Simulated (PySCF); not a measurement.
GeH5, charge -1. Atoms are numbered in the order given.

```xyz
6

Ge     0.0000     0.0000     0.0000
H      0.0000     0.0000     1.7315
H      0.0000     0.0000    -1.7315
H      1.5860     0.0000     0.0000
H     -0.7930     1.3735     0.0000
H     -0.7930    -1.3735     0.0000
```
Charge -1, spin multiplicity 1.

Geometry: B3LYP-D3(BJ)/def2-TZVPD.

Level of theory: PBE/def2-TZVPD (PySCF).

Mulliken values depend strongly on the basis, most of all with diffuse functions as here. ESP charges are fitted to the potential on shells at 1.4 to 2.0 van der Waals radii. Atomic charges (e):

| atom | meta-Löwdin | ESP fit | IAO | Mulliken |
|---|---|---|---|---|
| Ge1 | 0.02 | 0.42 | … | -1.37 |
| H2 | -0.32 | -0.44 | … | 0.10 |
| H3 | -0.32 | -0.44 | … | 0.10 |
| H4 | -0.13 | -0.18 | … | 0.06 |
| H5 | -0.13 | -0.18 | … | 0.06 |
| H6 | -0.13 | -0.18 | … | 0.06 |

Problem. What belongs in the gaps? (An estimate is asked for; the answer gives what the named calculation found.)

Solution. 
- Ge1, IAO: 0.14
- H2, IAO: -0.34
- H3, IAO: -0.34
- H4, IAO: -0.16
- H5, IAO: -0.16
- H6, IAO: -0.16
